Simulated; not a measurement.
Ideal-gas functions of `[F][Zn][C]1=CCS1` at 800 K and 1 bar, from a frequency run at PBE0-D4/def2-TZVP.

Molar mass 155.51 g/mol, point group Cs (symmetry number 1), electronic degeneracy 1, moments of inertia 66.294, 538.276, 601.338 u Å². Harmonic wavenumbers (cm⁻¹, unscaled): 86, 92, 209, 212, 310, 435, 634, 676, 728, 747, 876, 929, 1015, 1059, 1180, 1241, 1433, 1608, 3080, 3140, 3199.

Use S(trans) = R[1.5 ln M + 2.5 ln T − 1.1517]; rotational temperatures θ = 24.2544 K / I; S(rot) = R[ln(√π/σ · √(T³/θAθBθC)) + 1.5]; for each mode x = 1.438777 ν̃/T, S = R[x/(eˣ − 1) − ln(1 − e⁻ˣ)] and H = RT x/(eˣ − 1); 1 cm⁻¹ = 0.0119627 kJ/mol; R = 8.31446 J/(mol·K).

Q: By hand: the entropy, in J/(mol·K).

A: Translation 192.3. Rotation: θ = 0.3659, 0.0451, 0.0403 K, giving 131.0. Vibration, mode by mode: 23.84, 23.28, 16.50, 16.38, 13.28, 10.56, 7.66, 7.18, 6.64, 6.46, 5.34, 4.95, 4.38, 4.11, 3.46, 3.18, 2.42, 1.89, 0.21, 0.20, 0.18, in all 162.1. Electronic 0.0. Sum 485.4 J/(mol·K).

Q: By hand: H − E and G − E in kJ/mol, counted from the electronic energy.

A: Zero-point energy ½ × 22889 × 0.0119627 = 136.9; thermal vibration 62.4; translation, rotation and pV give 4 RT = 26.6. H − E = 225.9 kJ/mol, and G − E = 225.9 − 800 × 485.4/1000 = -162.4 kJ/mol.

Vibration gives 33 % of the entropy, 47.1 J/(mol·K) of it from the modes under 150 cm⁻¹: soft modes count most, and the harmonic formula is weakest for them. The sum counts one conformer and one mirror image; others add a mixing term.

Wall times of runs on this molecule (9 atoms): PBE0-D4/def2-TZVP relaxation, 44 s; PBE0-D4/def2-TZVP vibrational analysis, 2.8 min. They ran on 4 threads of Arm Neoverse V2. The hosts were shared with other jobs. The program was a development build.
